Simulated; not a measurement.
An input meant for C₉H₂₁NbO₃S⁻, that is NbS(OiPr)3 with one electron more (charge -1, doublet).

```yaml
crystal:
  periodic: [false, false, false]
  atoms:
    - {symbol: Nb, position_ang: [0.153907, 0.179041, -0.276537]}
    - {symbol: S, position_ang: [-0.586340, -0.683017, 1.594368]}
    - {symbol: O, position_ang: [2.022719, -0.078743, -0.388959]}
    - {symbol: C, position_ang: [2.972315, -2.192425, 0.308659]}
    - {symbol: C, position_ang: [2.972315, -2.192425, 0.308659]}
    - {symbol: C, position_ang: [3.403233, -0.037436, 1.597385]}
    - {symbol: H, position_ang: [4.024593, -0.451421, -0.436722]}
    - {symbol: H, position_ang: [2.104327, -2.435068, 0.956260]}
    - {symbol: H, position_ang: [3.873235, -2.681885, 0.730493]}
    - {symbol: H, position_ang: [2.787893, -2.614551, -0.699419]}
    - {symbol: H, position_ang: [3.531834, 1.058700, 1.496952]}
    - {symbol: H, position_ang: [2.539177, -0.230516, 2.266395]}
    - {symbol: H, position_ang: [4.315499, -0.452469, 2.071401]}
    - {symbol: O, position_ang: [-0.238548, 2.027254, -0.314689]}
    - {symbol: C, position_ang: [-0.894877, 3.102110, 0.363610]}
    - {symbol: C, position_ang: [-0.223491, 3.346399, 1.713224]}
    - {symbol: C, position_ang: [-2.387575, 2.801549, 0.484143]}
    - {symbol: H, position_ang: [-0.752855, 3.997808, -0.284305]}
    - {symbol: H, position_ang: [-0.331500, 2.451310, 2.360202]}
    - {symbol: H, position_ang: [-0.684134, 4.212298, 2.230148]}
    - {symbol: H, position_ang: [0.856662, 3.555524, 1.580306]}
    - {symbol: H, position_ang: [-2.831576, 2.618251, -0.514711]}
    - {symbol: H, position_ang: [-2.545102, 1.899163, 1.110668]}
    - {symbol: H, position_ang: [-2.923787, 3.651949, 0.951563]}
    - {symbol: O, position_ang: [-0.696155, -0.681983, -1.727878]}
    - {symbol: C, position_ang: [-1.638929, -1.687372, -2.110335]}
    - {symbol: C, position_ang: [-3.020639, -1.332549, -1.565077]}
    - {symbol: C, position_ang: [-1.147075, -3.057276, -1.647841]}
    - {symbol: H, position_ang: [-1.667445, -1.665094, -3.224293]}
    - {symbol: H, position_ang: [-3.002183, -1.326222, -0.455562]}
    - {symbol: H, position_ang: [-3.777180, -2.070298, -1.900552]}
    - {symbol: H, position_ang: [-3.333930, -0.329401, -1.917082]}
    - {symbol: H, position_ang: [-0.139724, -3.269941, -2.058174]}
    - {symbol: H, position_ang: [-1.089377, -3.087474, -0.540025]}
    - {symbol: H, position_ang: [-1.835909, -3.857387, -1.986233]}
basis:
  gaussian: {orbitals: def2-mTZVPP, fitting: {mean_field: def2-universal-jkfit}, nuclear_model: gaussian}
total_charge: -1
magnetization: {spin_polarized: true, initial_magnetization: 1}
hamiltonian: {xc: {name: B97M-V}}
```

```sh
$ dft run in.yaml --threads 2 --pin off --events-out ev --progress --plain --max-ram 22528MiB --backend cuda --devices 0, --max-vram 18GiB
```

Q: Predict how the program answers.

A: The input was rejected before any iteration. One atom was put on top of another.
```
Error: two nuclei lie on one point
```

The run behind this (35 atoms in its input) lasted 0.16 s of wall time on one NVIDIA H100 GPU, with 2 threads of AMD EPYC 7R13. The host and GPU were shared with other jobs. The program was a development build.
